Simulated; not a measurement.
promethium atom (Pm), sextet (typed; the unrestricted solution is spin-contaminated) (core potentials on Pm); HF/def2-SV(P) run with an electronic-structure code.

A correct input:

Input for the program:
Input:
```yaml
crystal:
  periodic: [false, false, false]
  atoms:
    - {symbol: Pm, position_ang: [0.00000000, 0.00000000, 0.00000000]}
basis:
  gaussian:
    orbitals: def2-SV_P_.json
hamiltonian:
  xc: hf
magnetization: {spin_polarized: true, initial_magnetization: 5}
```
The basis file holds def2-SV(P) in the JSON format of the Basis Set Exchange.

It converges to -606.50534 Eh.

Edit:
```diff
 magnetization: {spin_polarized: true, initial_magnetization: 5}
+total_charge: 0.5
```

Q: What happens when this is run?

A: The charge isn't a whole number. The program stops before any SCF cycle: `Error: invalid value for 'total_charge': a molecule in open space takes a whole number`.

Edit:
```diff
   xc: hf
+total_charge: 1
 magnetization: {spin_polarized: true, initial_magnetization: 5}
```

Q: Predict the outcome of the edited job.

A: The charge was typed as 1. The program stops before any SCF cycle: `Error: a molecule whose nuclei and cores have a total charge of 33 cannot have a net charge of 1 together with 5 unpaired electrons`.

Edit:
```diff
 crystal:
-  periodic: [false, false, false]
+  periodic: [true, true, true]
   atoms:
```

Q: Predict the outcome of the edited job.

A: periodic was left true beside a Gaussian basis. The program stops before any SCF cycle: `Error: YAML parse error: error: line 2 column 3: crystal: missing field 'lattice' (a structure is typed as 'lattice' and 'atoms', a molecule's as 'atoms' in Å alone, or read from a run's directory, 'checkpoint')`.
